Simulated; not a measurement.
The numbers below are computed, except where a source is named.
Initial-state core-level shifts of the curium ion Cm3+ when its valence configuration changes from [Rn] 5f7. Level of theory: scalar-relativistic Kohn-Sham, PBE, spin-polarised, spherical densities, finite nucleus; open shells are filled with parallel spins first (spin-orbit coupling, left out, can overturn this in heavy ions); Fermi nuclear charge, rms radius 5.8153 fm (a radial shooting solver on a logarithmic mesh with Libxc functionals). Shifts are changes of the shell-averaged eigenvalues in eV (positive: less bound); the change of the density at the nucleus, which sets a Mossbauer isomer shift, is in e/bohr^3, on a base of 9.65e+06.

| valence | 2s | 3d | 4f | 5s | density at nucleus |
|---|---|---|---|---|---|
| 5f6 7s1 | -7.898 | -8.240 | -8.176 | -7.986 | +575.1 |
| 5f6.5 6d0.5 | -2.862 | -3.046 | -3.031 | -2.951 | +66.5 |
| 5f5 7p2 | -19.158 | -19.886 | -19.717 | -19.239 | +337.3 |
| 5f5 7s1 7p1 | -17.765 | -18.495 | -18.326 | -17.852 | +791.1 |
| 5f4 7s2 7p1 | -26.858 | -28.018 | -27.694 | -26.841 | +1523.4 |
| 5f6 7p1 | -9.324 | -9.662 | -9.599 | -9.408 | +156.6 |
| 5f4 6d2 7p1 | -21.950 | -23.199 | -22.972 | -22.199 | +464.8 |
| 5f6 6d1 | -5.798 | -6.177 | -6.142 | -5.965 | +135.9 |
| 5f6.5 7s0.5 | -3.874 | -4.039 | -4.012 | -3.928 | +274.3 |

Timing: 10 timed runs behind this took 0.31 to 0.33 s of wall time each (median 0.32 s), on one thread (processor not recorded).
